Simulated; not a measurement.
Two isomers of CH5NZn: A = `N[CH2][ZnH]`, B = `C[NH][ZnH]`.

Gas-phase electronic energies from the program, PBE0-D4/def2-TZVP geometries. CCSD(T)/CBS is the MP2 limit (def2-TZVPP, def2-QZVPP) plus CCSD(T) − MP2 in def2-TZVPP, frozen cores. DFT in def2-TZVPP. B3LYP here is the variant with VWN-RPA as its local correlation; programs differ in this. Scalar relativity is left out up to krypton. One conformer a species, not always the lowest.

(1) Which isomer does CCSD(T)/CBS put lower? Give the gap. (Best estimate.)

(2) Give E(B) − E(A) in kJ/mol with CCSD/def2-TZVPP, CCSD(T)/def2-TZVPP, MP2/def2-TZVPP, ωB97M-V, B3LYP, HF/def2-TZVPP, PBE0-D4. (Best estimate.)

(3) Does the order hold for the free energy at 298.15 K (harmonic terms from PBE0-D4)? (An estimate is asked.)

Largest T1 diagnostic: 0.015.

Answers

(1) Computed: B, by 50.4 kJ/mol.

(2) Computed: CCSD/def2-TZVPP -51.1, CCSD(T)/def2-TZVPP -50.7, MP2/def2-TZVPP -53.1, ωB97M-V -47.0, B3LYP -49.9, HF/def2-TZVPP -54.9, PBE0-D4 -46.3. None reverses the order clearly.

(3) Computed: Yes: G(B) − G(A) = -53.2 kJ/mol, for one conformer each.

Leaving LDA and LC-ωPBE aside and taking each functional with its dispersion term where it has one, the values, not all of them listed here, spread over 8.0 kJ/mol, from CAM-B3LYP-D4 to revPBE-D4. LDA lies −4.1 kJ/mol from PBE without D4.

Wall-clock times of runs on species here (8 atoms): revPBE-D4/def2-TZVPP single point (2 runs), 1.1 to 2.2 s each; PBE0-D4/def2-TZVPP single point (2 runs), 1.6 to 3.3 s each; B97M-V/def2-TZVPP single point (2 runs), 4.1 to 11 s each; PBE0-D4/def2-TZVP vibrational analysis (2 runs), 59 s to 1.8 min each. They ran on 2 threads of Arm Neoverse V2 or Intel Xeon Platinum 8581C. The hosts were shared with other jobs. The program was a development build.
